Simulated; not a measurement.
Gas-phase electronic energies from the program, PBE0-D4/def2-TZVP geometries. CCSD(T)/CBS adds triple-zeta CCSD(T) − MP2 to the extrapolated MP2 energy (def2 sets, frozen cores). This one scheme is used for every species. DFT in def2-TZVPP. B3LYP here is the variant with VWN-RPA as its local correlation; programs differ in this. Each species was taken in one conformer, which may not be the lowest.

Consider the formal exchange of groups at a C–C bond: `BCC(F)Cl` + `C[SiH3]` → `C[SiH2]C(F)Cl` + `BC`.

```json
{"level": "PBE-D4", "ΔE (kJ/mol)": "-11.9", "difference from CCSD(T)/CBS": "-4.8"}
{"level": "PBE0-D4", "ΔE (kJ/mol)": "-8.2", "difference from CCSD(T)/CBS": "-1.1"}
{"level": "B2PLYP", "ΔE (kJ/mol)": "-6.8", "difference from CCSD(T)/CBS": "0.3"}
{"level": "PBE", "ΔE (kJ/mol)": "-10.0", "difference from CCSD(T)/CBS": "-2.9"}
{"level": "r2SCAN", "ΔE (kJ/mol)": "-8.7", "difference from CCSD(T)/CBS": "-1.6"}
{"level": "B3LYP", "ΔE (kJ/mol)": "-8.0", "difference from CCSD(T)/CBS": "-0.9"}
{"level": "MP2/def2-QZVPP", "ΔE (kJ/mol)": "-6.5", "difference from CCSD(T)/CBS": "0.6"}
{"level": "HF/CBS(def2)", "ΔE (kJ/mol)": "2.8", "difference from CCSD(T)/CBS": "9.9"}
{"level": "MP2/CBS(def2)", "ΔE (kJ/mol)": "-7.8", "difference from CCSD(T)/CBS": "-0.7"}
{"level": "CCSD/CBS(def2)", "ΔE (kJ/mol)": "-6.1", "difference from CCSD(T)/CBS": "1.0"}
{"level": "CCSD(T)/CBS", "ΔE (kJ/mol)": "-7.1", "difference from CCSD(T)/CBS": "0"}
```

Largest T1 diagnostic among the species: 0.011.

In def2-TZVPP, CCSD(T) changes the Hartree–Fock value by −7.0 kJ/mol (the triples alone add −1.0 kJ/mol) and MP2 changes it by −7.7 kJ/mol. The D4 term adds −3.0 kJ/mol with B3LYP and −1.8 kJ/mol with PBE0; it sums over pairs of atoms, weighted by their polarisabilities, and B3LYP, whose exchange is more repulsive, gets the larger term.

CCSD(T)/CBS has its own doubt, a few kJ/mol and more with outer-core shells, so smaller differences from it don't rank the levels.

Wall-clock times of runs on species here (7 to 11 atoms): PBE-D4/def2-TZVPP single point (4 runs), 0.75 to 2.1 s each on 2 to 4 threads; CCSD(T)/def2-QZVPP single point, 6.5 s on one NVIDIA H100 GPU, with 2 threads; MP2/def2-QZVPP single point (2 runs), 18 s each on 4 threads; CCSD(T)/def2-TZVPP single point (4 runs), 3.9 s to 2.3 min each on 2 to 4 threads. They ran on Arm Neoverse V1 or Arm Neoverse V2 (where recorded). Some hosts and some GPUs were shared with other jobs. The program was a development build.
